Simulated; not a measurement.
Input (B3LYP-D3(BJ)/def2-TZVP):

Input:
```yaml
crystal:
  periodic: [false, false, false]
  atoms:
    - {symbol: Pb, position_ang: [-0.88821630, -0.70234215, -0.71157698]}
    - {symbol: I, position_ang: [0.84125928, 0.65610311, 0.76047356]}
basis:
  gaussian:
    orbitals: def2-TZVP
hamiltonian:
  xc: b3lyp
  dispersion: d3bj
total_charge: 1
relax: {f_tol: 0.002, max_steps: 150}
```

End of the output:

```
mean field -13348.45061026 eV, -490.5465120222 hartree, gradient 2.2e-5 eV, S^2 0.000000; 0 other end points of the search recorded, 0 dependent functions left out
the calculation of the forces begins
reference -13348.45080151 eV, -490.5465190507 hartree; 23, 23 occupied and 77, 77 virtual orbitals, 841 factors
relax step   4: F+E_penalty+E_count = -13348.56191432 eV  Δ(F+E_penalty+E_count) = -9.006e-5 eV  max|allowed force component| = 5.260e-4 eV/Å  Δτ_max = 0.0020 Å  (37 SCF iters, accepted)
integrals: 0.03 GiB planned
841 factors; their error is unknown
mean field: 0.30 GiB planned
mean field evaluation 64: about -13348.4506 eV, gradient 2.2e-5 eV
mean field -13348.45061026 eV, -490.5465120222 hartree, gradient 2.2e-5 eV, S^2 0.000000; 1 other end points of the search recorded, 0 dependent functions left out
the calculation of the forces begins
reference -13348.45080151 eV, -490.5465190507 hartree; 23, 23 occupied and 77, 77 virtual orbitals, 841 factors
Total energy: -13348.56210557 eV, -490.5506093994 hartree
Atom 0 at    -0.905144    -0.715638    -0.725985 Å, force     0.000526     0.000413     0.000448 eV/Å
Atom 1 at     0.858187     0.669399     0.774882 Å, force    -0.000526    -0.000413    -0.000448 eV/Å
Dipole moment:    -0.482365    -0.378882    -0.410567 e Å
```
